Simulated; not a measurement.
Reactions of CH$_{6}$N$_{2}$OSi (`NC1(O)N[SiH2]1`).

Program: an electronic-structure code. Geometries: PBE0-D4/def2-TZVP. ΔE: electronic, gas phase. CCSD(T)/CBS adds triple-zeta CCSD(T) − MP2 to the extrapolated MP2 energy (def2 sets, frozen cores). This one scheme is used for every species, atoms too. No spin–orbit coupling; open shells (•) take unrestricted orbitals. Spin–orbit coupling would lower the free atoms: a little for C, O, Si. Each species was taken in one conformer, which may not be the lowest.

Question: Order these by ΔE at CCSD(T)/CBS, lowest first. (An estimate is asked.)
A. `NC1(O)N[SiH2]1` → `NC(=O)N[SiH3]`
B. `NC1(O)N[SiH2]1` → `N[Si]1(O)CN1`
C. `NC1(O)N[SiH2]1` → `NC1(N)O[SiH2]1`
D. `NC1(O)N[SiH2]1` → C• + 6 H• + 2 N• + O• + Si•
E. `NC1(O)N[SiH2]1` + H₂ → `NC1N[SiH2]1` + H₂O
F. `NC1(O)N[SiH2]1` + NH₃ → `NC1(N)N[SiH2]1` + H₂O
G. `NC1(O)N[SiH2]1` → `C=N[SiH](N)O`
H. `NC1(O)N[SiH2]1` + H–F → `OC1(F)N[SiH2]1` + NH₃

Answer: G (-333.2 kJ/mol), B (-274.5 kJ/mol), A (-223.5 kJ/mol), E (-69.9 kJ/mol), C (-46.5 kJ/mol), F (+0.3 kJ/mol), H (+12.2 kJ/mol), D (+3857.5 kJ/mol).

Largest T1 diagnostic: 0.014, for `NC(=O)N[SiH3]`.

Wall-clock times of runs on species here (2 to 12 atoms): PBE0-D4/def2-TZVP relaxation (12 runs), 0.15 to 73 s each; PBE0-D4/def2-TZVP vibrational analysis (8 runs), 0.15 s to 3.1 min each. They ran on 2 to 4 threads of various AMD EPYC, Arm Neoverse and Intel Xeon processors (where recorded). Some hosts were shared, and the program was a development build.
